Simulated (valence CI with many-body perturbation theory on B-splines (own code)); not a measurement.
Results of a calculation; reference values are marked as such.
**Energy levels of Es XIX**

Level of theory: configuration interaction combined with many-body perturbation theory (CI+MBPT): three valence electrons over a frozen Dirac-Fock core [Xe] 4f14 5d10, a basis of 8 s, 8 p, 9 d, 9 f, 6 g, 3 h, 2 i functions for each j, with the one-electron correlation potential Σ1, the two-electron term Σ2, the three-electron term Σ3, Breit, model QED; selected CI, second order for the rest (own B-spline code, finite nucleus).

No measured levels were compared; by estimate terms of the open shell hold to a few per cent of their energy, and close levels can change places; configurations with another count of f electrons can be misplaced by thousands of cm⁻¹. Core correlation moves these levels by up to 15000 cm⁻¹, and in measured spectra 5 to 20 % of such shifts remained as error; rates that hang on mixing are uncertain with them.

Levels 46 to 74 of 74, with energies above the lowest level, (5f5/2 6s^2) J=5/2. "Leading %" is the weight of the configuration and term that name the level; weights of strongly mixed levels are sums over their largest components and can fall short. In the jj column 3d3/2^4 stands for four electrons in 3d with j = 3/2.

| No. | Configuration | Term | J | E (cm⁻¹) | Leading % | g | Leading jj | Second component |
| --- | --- | --- | --- | --- | --- | --- | --- | --- |
| 46 | 5f3 | 2G° | 7/2 | 413110 | 49 | 1.023 | 5f5/2^2 5f7/2 (94 %) | 33 % 5f3 4F° |
| 47 | 5f3 | 4I° | 15/2 | 418010 | 51 | 1.117 | 5f5/2^2 5f7/2 (59 %) | 37 % 5f3 2K° |
| 48 | 5f3 | 4G° | 7/2 | 419740 | 64 | 1.064 | 5f5/2^2 5f7/2 (88 %) | 26 % 5f3 4F° |
| 49 | 5f3 | 2H° | 11/2 | 424420 | 45 | 1.081 | 5f5/2^2 5f7/2 (68 %) | 25 % 5f3 2I° |
| 50 | 5f3 | 2K° | 13/2 | 425850 | 66 | 0.987 | 5f5/2 5f7/2^2 (65 %) | 26 % 5f3 4I° |
| 51 | 5f3 | 4F° | 9/2 | 425930 | 36 | 1.070 | 5f5/2 5f7/2^2 (48 %) | 20 % 5f3 2H° |
| 52 | 5f3 | 4D° | 3/2 | 426160 | 34 | 1.026 | 5f5/2^2 5f7/2 (73 %) | 30 % 5f3 2D° |
| 53 | 5f3 | 2P° | 1/2 | 427030 | 53 | 0.360 | 5f5/2^2 5f7/2 (93 %) | 46 % 5f3 4D° |
| 54 | 5f3 | 2D° | 5/2 | 427130 | 38 | 1.152 | 5f5/2^2 5f7/2 (86 %) | 37 % 5f3 4D° |
| 55 | 5f2 6p | 4I° | 9/2 | 430040 | 42 | 0.921 | 5f5/2^2 6p1/2 (73 %) | 23 % 5f2 6p 2H° |
| 56 | 5f3 | 4G° | 9/2 | 433590 | 58 | 1.081 | 5f5/2 5f7/2^2 (76 %) | 30 % 5f3 2H° |
| 57 | 5f3 | 2G° | 7/2 | 434010 | 45 | 1.030 | 5f5/2 5f7/2^2 (90 %) | 36 % 5f3 4F° |
| 58 | 5f3 | 2L° | 15/2 | 435260 | 54 | 1.047 | 5f5/2^2 5f7/2 (40 %) | 38 % 5f3 4I° |
| 59 | 5f3 | 2D° | 3/2 | 436540 | 34 | 1.222 | 5f5/2 5f7/2^2 (78 %) | 26 % 5f3 4S° |
| 60 | 5f3 | 2H° | 11/2 | 437270 | 68 | 1.046 | 5f5/2 5f7/2^2 (64 %) | 24 % 5f3 2I° |
| 61 | 5f3 | 2D° | 5/2 | 441010 | 46 | 0.998 | 5f5/2 5f7/2^2 (61 %) | 18 % 5f2 6p 4G° |
| 62 | 5f2 6p | 2G° | 7/2 | 443190 | 36 | 0.858 | 5f5/2^2 6p1/2 (88 %) | 35 % 5f2 6p 4H° |
| 63 | 5f2 6p | 4G° | 5/2 | 443420 | 32 | 0.929 | 5f5/2^2 6p1/2 (55 %) | 25 % 5f3 2D° |
| 64 | 5f3 | 4D° | 1/2 | 445600 | 51 | 0.301 | 5f5/2 5f7/2^2 (87 %) | 42 % 5f3 2P° |
| 65 | 5f3 | 4G° | 11/2 | 445720 | 53 | 1.143 | 5f5/2 5f7/2^2 (80 %) | 23 % 5f3 2I° |
| 66 | 5f3 | 2H° | 9/2 | 446830 | 55 | 1.039 | 5f5/2 5f7/2^2 (62 %) | 19 % 5f3 4F° |
| 67 | 5f3 | 4D° | 3/2 | 448160 | 29 | 0.965 | 5f5/2 5f7/2^2 (50 %) | 17 % 5f2 6p 2D° |
| 68 | 5f3 | 4D° | 7/2 | 448840 | 82 | 1.367 | 5f5/2 5f7/2^2 (59 %) | 8 % 5f3 2F° |
| 69 | 5f3 | 2I° | 13/2 | 449520 | 85 | 1.064 | 5f5/2 5f7/2^2 (92 %) | 10 % 5f3 2K° |
| 70 | 5f3 | 2L° | 17/2 | 454120 | 100 | 1.057 | 5f5/2 5f7/2^2 (100 %) |  |
| 71 | 5f3 | 2G° | 9/2 | 456580 | 35 | 1.096 | 5f7/2^3 (55 %) | 18 % 5f3 2H° |
| 72 | 5f3 | 2F° | 5/2 | 456810 | 47 | 0.981 | 5f5/2 5f7/2^2 (82 %) | 28 % 5f3 4D° |
| 73 | 5f3 | 2K° | 15/2 | 457020 | 55 | 1.039 | 5f7/2^3 (68 %) | 33 % 5f3 2L° |
| 74 | 5f3 | 2D° | 3/2 | 457630 | 35 | 0.836 | 5f5/2^2 6p1/2 (43 %) | 19 % 5f2 6p 4F° |

Where two levels of one J and parity lie close, their mixing, g and order are uncertain.

Run time: the calculation behind this took 3.5 min of wall time on one thread of Arm Neoverse V1. The host was shared, so the time is rough.
